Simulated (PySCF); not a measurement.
**Cf⁷⁹⁺: ionisation energy**

Cf⁷⁹⁺ [Ar] 3d1 (2D) → Cf⁸⁰⁺ [Ar] (1S), as a difference of total energies. All numbers are calculated (PySCF 2.14, scalar relativity by spin-free X2C-1e, in an even-tempered Gaussian basis (16 s from 28 bohr⁻², ratio 2.5; 13 p from 37 bohr⁻², ratio 2.5; 7 d from 37 bohr⁻², ratio 2.5; 4 f from 130 bohr⁻², ratio 2.7; 3 g from 190 bohr⁻², ratio 2.7)). Correlated levels: outer shells: [Ne] frozen; virtual orbitals above 40 to 60 times the deepest correlated orbital energy dropped. The calculations carry no spin-orbit coupling.

```
                method  ionisation energy (eV)
                   UHF                 10579.2
                   LDA                 10578.4
                   PBE                 10581.3
                  PBE0                 10581.2
                r2SCAN                 10582.4
                 B97-3                 10580.7
                 B3LYP                 10582.1
    MP2 (outer shells)                 10579.0
SCS-MP2 (outer shells)                 10579.0
```

A first-order spin-orbit estimate (lowest level to lowest level, LS coupling) adds 168.7 eV.

Breit and QED terms and the two-electron picture change are absent.

First order in ζ underestimates the shift of j = l − 1/2 levels at high Z.

For comparison: 10740 ± 140 eV (theoretical estimate listed by NIST; NIST Atomic Spectra Database, ionization energies).
